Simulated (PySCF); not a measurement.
What settings do to a single point of [Ce(NH2)4]−

The sound run of [Ce(NH2)4]− (singlet in the valence; each metal's 4f electrons, 1 of them, lie in its core potential, out of spins and levels) uses PySCF 2.14.0, RKS TPSS, Ce lcecp-1-SVP with ECP47, N def2-SVP, H def2-SVP; non-relativistic Hamiltonian with scalar-relativistic core potentials where named; density fitting; no spin-orbit coupling, grid (50, 194), threshold 1e-8 Eh and 55 cycles, at the relaxed geometry:

```xyz
13

Ce    0.0003    0.0000    0.0000
N     1.4289    1.2996    1.3988
H     1.4207    1.4868    2.4112
H     2.2973    1.7427    1.0615
N    -1.4286   -1.3984    1.2996
H    -2.2963   -1.0599    1.7432
H    -1.4221   -2.4109    1.4866
N     1.4289   -1.2996   -1.3988
H     2.2973   -1.7427   -1.0615
H     1.4207   -1.4868   -2.4112
N    -1.4286    1.3984   -1.2996
H    -1.4221    2.4109   -1.4866
H    -2.2963    1.0599   -1.7432
```

There Ce1 has a Mulliken charge of 0.63 e and the dipole about the centre of mass is 0.00 D. Each run below changes one thing and starts from free metal ions and neutral atoms unless it says otherwise; with 55 cycles, smearing, a level shift and second-order steps follow where DIIS fails, and their cycles count. Energy shifts count from the sound run. On f atoms grids over 110 angular points are at least (60, 302).

```
                                                       change    outcome  cycles  energy shift (eV)  largest force component (eV/Å)  charge on Ce1 (e)  dipole about the centre of mass (D)
                                       all coordinates × 1.05  converged      10               0.69                            1.76               0.70                                 0.00
start from a density of up to 30 smeared cycles (not counted)  converged       8             0.0000                            0.01               0.63                                 0.00
                                              threshold 0.001  converged       6             0.0000                            0.01               0.63                                 0.00
                       H9 put 0.5 Å from Ce1, limit 70 cycles  converged      13             151.45                          484.97               1.07                                 4.98
```

How does the run with this change end: spin (2S) set to 1, limit 66 cycles?

outcome refused.

Unsound on purpose, so not properties of the compound: H9 put 0.5 Å from Ce1, limit 70 cycles.

Forces carry noise of the integration grid, about 0.01 to 0.03 eV/Å.

No frequency check is given that shows the relaxed geometry to be a minimum. An lcecp potential fixes the number of 4f electrons, so in runs with it no electron can move into or out of that shell.

Time and hardware: 6 of the runs behind this (PySCF; inputs of 13 atoms) took 10 s to 5.4 min of wall time each (median 14 s), on 2 threads of Arm Neoverse V1. The hosts were shared with other jobs, which can slow a run.
